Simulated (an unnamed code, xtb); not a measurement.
**C6H14S: which of two isomers lies lower**

Structure I: `CC(C)C(C)(C)S`, a singlet. Structure II: `CCCC(C)(C)S`, a singlet. Both are isolated molecules in the gas phase, relaxed with PBE-D3(BJ)/def2-SVP, each in the lowest conformer that the search found.

I (Å):

```
atom    x (Å)    y (Å)    z (Å)
   C  -1.7803   0.3948   1.3403
   C  -1.2843  -0.2521   0.0408
   C  -2.3855  -0.1859  -1.0253
   C   0.0926   0.3068  -0.4451
   C   1.1408   0.2472   0.6789
   C   0.6184  -0.4743  -1.6571
   S  -0.0154   2.1225  -0.8830
   H  -1.1028   0.2080   2.1956
   H  -1.8746   1.4927   1.2083
   H  -2.7770  -0.0049   1.6152
   H  -1.0847  -1.3305   0.2497
   H  -3.3088  -0.6745  -0.6549
   H  -2.6401   0.8688  -1.2588
   H  -2.1021  -0.6909  -1.9695
   H   0.8884   0.9144   1.5254
   H   1.2108  -0.7894   1.0704
   H   2.1383   0.5422   0.2984
   H  -0.0597  -0.4054  -2.5298
   H   0.7277  -1.5498  -1.3982
   H   1.6083  -0.0881  -1.9683
   H  -0.7023   1.9648  -2.0487
```

II (Å):

```yaml
atoms:
  - { symbol: C, position_ang: [-0.7843, 2.8052, -1.2598] }
  - { symbol: C, position_ang: [-0.9992, 1.4131, -0.6633] }
  - { symbol: C, position_ang: [0.2607, 0.8574, 0.0033] }
  - { symbol: C, position_ang: [0.1656, -0.5462, 0.6412] }
  - { symbol: C, position_ang: [-0.8721, -0.6037, 1.7686] }
  - { symbol: C, position_ang: [1.5474, -0.9530, 1.1759] }
  - { symbol: S, position_ang: [-0.2318, -1.8405, -0.6493] }
  - { symbol: H, position_ang: [-1.7035, 3.1878, -1.7471] }
  - { symbol: H, position_ang: [0.0203, 2.7947, -2.0245] }
  - { symbol: H, position_ang: [-0.4881, 3.5392, -0.4812] }
  - { symbol: H, position_ang: [-1.8341, 1.4509, 0.0697] }
  - { symbol: H, position_ang: [-1.3180, 0.7116, -1.4643] }
  - { symbol: H, position_ang: [0.5863, 1.5609, 0.8052] }
  - { symbol: H, position_ang: [1.0840, 0.8394, -0.7434] }
  - { symbol: H, position_ang: [-0.6155, 0.1336, 2.5600] }
  - { symbol: H, position_ang: [-1.8924, -0.3671, 1.4068] }
  - { symbol: H, position_ang: [-0.9002, -1.6118, 2.2259] }
  - { symbol: H, position_ang: [1.5187, -1.9589, 1.6398] }
  - { symbol: H, position_ang: [1.8800, -0.2244, 1.9441] }
  - { symbol: H, position_ang: [2.3056, -0.9627, 0.3667] }
  - { symbol: H, position_ang: [-1.5374, -1.4947, -0.8258] }
```

Energies in hartree; the thermal terms are from GFN2-xTB frequencies at re-optimised GFN2-xTB minima (ideal gas, soft modes damped towards free rotors, one conformer each, 298.15 K, 1 atm) and include the zero-point energy:

```
                              I           II
E, CCSD(T)/def2-SVP  −633.741600  −633.741480
    E, MP2/def2-SVP  −633.612404  −633.611577
  E, MP2/def2-TZVPP  −634.236073  −634.234765
  zero-point energy     0.184736     0.184790
       H(298 K) − E     0.195690     0.195887
       G(298 K) − E     0.150854     0.150119
```

Problem. Correct the CCSD(T) difference for the basis set by the MP2 change, then work out ΔE, ΔE₀, ΔH and ΔG for I → II in kcal/mol (1 Eh = 627.51 kcal/mol) and the equilibrium ratio [II]/[I].

Solution. 1. Differences II − I: CCSD(T) +0.000120, MP2 in the small set +0.000827, MP2 in the large set +0.001308 Eh.
2. ΔE = +0.000120 + (+0.001308 − (+0.000827)) = +0.000601 Eh = +0.38 kcal/mol.
3. ΔE₀ = ΔE + ΔZPE = +0.000601 + (+0.000054) Eh = +0.41 kcal/mol.
4. ΔH = ΔE + (+0.000197) Eh = +0.50 kcal/mol.
5. ΔG = ΔE + (−0.000735) Eh = −0.08 kcal/mol, so ΔS = (ΔH − ΔG)/T = +8.2 J/(mol K).
6. kT = 0.9442 mEh, so K = [II]/[I] = exp(−ΔG/kT) = exp(+0.14) ≈ 1.2.

The two are too close for this level to say which is favoured. An error of 1 kcal/mol in ΔG would change K by a factor of 5.4. Mirror images and further conformers aren't counted.

As drawn, both hold the same kinds of bond in the same numbers. Structure I has 4 methyl groups, II 3.

Tabulated enthalpies of formation at 298 K (CRC Handbook of Chemistry and Physics) are −147.9 kJ/mol for I and −148.3 kJ/mol for II, so the tabulated ΔH is −0.10 kcal/mol and the calculation departs from it by +0.60 kcal/mol.

Other levels gave ΔE = −0.3 (GFN2-xTB); −2.3 (HF/STO-3G, GFN2-xTB geometries); −0.1 (r2SCAN-D4/def2-SVP, GFN2-xTB geometries); −0.2 (PBE-D3(BJ)/def2-SVP); −2.6 (HF/def2-SVP); +0.5 (MP2/def2-SVP); +0.1 (CCSD(T)/def2-SVP) kcal/mol. The correlated steps freeze 11 core orbitals. Programs: unnamed code, xtb 6.7.1.

Wall times with 21 atoms in the input: unnamed code (10 runs), 0.26 to 49 s each. They ran on 4 threads of AMD EPYC 7R43 (Zen 3). Each time covers all that its run computed. The hosts were shared, so the times are rough. The unnamed code was a development build.
